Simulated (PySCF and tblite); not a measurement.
The numbers below are computed, except where a source is named.
tribromofluoromethane, CBr3F, numbered as in [F:1][C:2]([Br:3])([Br:4])[Br:5].

Classical Langevin dynamics with GFN2-xTB (tblite), gas phase: time step 1.5 fs, H mass 4 u, friction 0.005 fs⁻¹, 400 steps to settle and 8000 to sample, one trajectory a temperature from the lowest conformer.

GIAO shieldings at PBE0/pcSseg-1 (IEF-PCM, chloroform) (PySCF) on 7 frames a temperature; like atoms are averaged, and of two unlike H on one atom a is the less shielded at the minimum.

Problem. How far do thermal motions move the shieldings from their values at the minimum?

Solution. 
```
     signal  σ at minimum (ppm)     Δσ, 200 K      Δσ, 400 K      Δσ, 600 K
         F1               163.3    -3.0 ± 3.0     -8.2 ± 5.0    -27.4 ± 9.9
         C2                31.1    -0.4 ± 1.8     -3.6 ± 3.2     -8.9 ± 5.7
Br3/Br4/Br5              1038.9  -29.1 ± 27.3  -116.6 ± 37.2  -122.4 ± 70.5
```

Errors are standard errors over frames. Zero-point motion is missing, and a reference compound would move too.

Problem. What do the single frames at 400 K give for Br3/Br4/Br5?

Solution. 
```json
{"t (fs)": "1456", "V above the minimum, tight binding (kcal/mol)": "2.3", "E above it, DFT (kcal/mol)": "3.4", "torsions (°)": "none", "σ (ppm)": "939.2"}
{"t (fs)": "3171", "V above the minimum, tight binding (kcal/mol)": "2.3", "E above it, DFT (kcal/mol)": "3.9", "torsions (°)": "none", "σ (ppm)": "845.5"}
{"t (fs)": "4886", "V above the minimum, tight binding (kcal/mol)": "6.6", "E above it, DFT (kcal/mol)": "8.4", "torsions (°)": "none", "σ (ppm)": "1045.2"}
{"t (fs)": "6600", "V above the minimum, tight binding (kcal/mol)": "2.8", "E above it, DFT (kcal/mol)": "3.6", "torsions (°)": "none", "σ (ppm)": "1014.8"}
{"t (fs)": "8314", "V above the minimum, tight binding (kcal/mol)": "1.0", "E above it, DFT (kcal/mol)": "1.6", "torsions (°)": "none", "σ (ppm)": "983.5"}
{"t (fs)": "10029", "V above the minimum, tight binding (kcal/mol)": "2.5", "E above it, DFT (kcal/mol)": "4.4", "torsions (°)": "none", "σ (ppm)": "836.8"}
{"t (fs)": "11744", "V above the minimum, tight binding (kcal/mol)": "4.7", "E above it, DFT (kcal/mol)": "7.8", "torsions (°)": "none", "σ (ppm)": "791.3"}
```

Spin–orbit effects of the heavy atoms on shieldings are missing. Changes within two standard errors are not significant.

The study took 8.5 min on 1 thread of Arm Neoverse V1, shared host (rough), peak memory 0.9 GiB, launched as `OMP_NUM_THREADS=1 python ens_run.py task.json out`.
